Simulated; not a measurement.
Rf4+, configuration [Rn] 5f14.

Method: non-relativistic Kohn-Sham, r2SCAN, spin-polarised, spherical densities, point nucleus; meta-GGA in the generalised Kohn-Sham scheme; relativity is left out, which matters for an element this heavy; computed with a radial shooting solver on a logarithmic mesh with Libxc functionals.

Energy parts (hartree):
part                       energy
total                 -34339.5511
kinetic                34333.5369
electron-nucleus      -81351.2746
Hartree                13210.9016
exchange-correlation    -532.7151

Orbitals (lengths in bohr, moments of r in powers of bohr; <r^-3> diverges for s and p1/2; r(max) is where P^2 peaks):
orbital  occ.  eigenvalue (hartree)  <r^-3>    r(max)       <r^4>
1s          2             -4767.717       -  0.009651   2.001e-07
2s          2             -850.0609       -   0.05202  0.00003068
2p          6             -825.6105   41260   0.04022  0.00001889
3s          2             -224.3248       -    0.1395   0.0009490
3p          6             -212.0614    9605    0.1304   0.0008134
3d         10             -189.1672    1768    0.1012   0.0005062
4s          2             -61.43861       -    0.2992     0.01666
4p          6             -55.50290    2643    0.2950     0.01671
4d         10             -44.38806   454.1    0.2813     0.01632
4f         14             -28.84459   124.7    0.2335     0.01412
5s          2             -14.86409       -    0.5970      0.2619
5p          6             -12.37241   684.8    0.6094      0.3040
5d         10              -7.91208   102.3    0.6379      0.4421
6s          2              -3.19868       -     1.268       6.445
5f         14              -2.49391   18.06    0.7144       1.490
6p          6              -2.46866   109.1     1.370       9.578
6d          0              -1.36137   10.77     1.685       27.82
7s          0              -1.04248       -     2.860       148.7

The highest occupied level is 6p at -67.176 eV. Summed over all electrons, <r^2> = 45.08 bohr^2, which gives a Langevin (diamagnetic) susceptibility term of -35.7 x 10^-6 cm^3/mol.

The run behind this took 0.38 s of wall time on one thread (processor not recorded).
